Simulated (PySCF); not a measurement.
Question: Give a PBE0-D3(BJ)/def2-SVP geometry of `C=CC#[C][GaH2]`.

Answer: 
```xyz
10
C4H5Ga angstrom
C     -2.2883    0.9080    0.1204
C     -1.5919   -0.2356    0.2139
C     -0.1737   -0.3023    0.2692
C      1.0496   -0.3850    0.3177
Ga     2.9547   -0.4998    0.4010
H     -1.7860    1.8778    0.0796
H     -3.3802    0.8971    0.0847
H     -2.1268   -1.1925    0.2536
H      3.6051   -1.8984    0.6596
H      3.7880    0.8095    0.2080
```

Any rigid rotation of these coordinates is as good. Atoms count from 1 in this order. Ga5 (gallium bonded to C and 2 H) is planar (angles 123.2°, 118.4° and 118.4°, sum 360.0°, 0.00 Å off the plane of its three neighbours). The 5 heavy atoms lie in one plane (0.002 Å rms). The 3 C–C bonds span 1.227 Å (C3≡C4, drawn triple) to 1.421 Å (C2–C3, drawn single), a spread of 0.194 Å.

Bonds between heavy atoms (Å): C1=C2 1.342, C2–C3 1.421, C3≡C4 1.227, C4–Ga5 1.910.

Computed with PBE0-D3(BJ)/def2-SVP geometry optimisation, gas phase (PySCF).

Point group: near Cs, missed by 0.20 Å at most; the miss may be what the optimiser left on a soft mode. Not checked by PBE0-D3(BJ)/def2-SVP frequencies.

Run time: the PBE0-D3(BJ)/def2-SVP geometry optimisation behind this (10 atoms in its input) took 47 s of wall time on one thread of Arm Neoverse V1, with a peak memory of 0.44 GiB. The host was shared with other jobs.
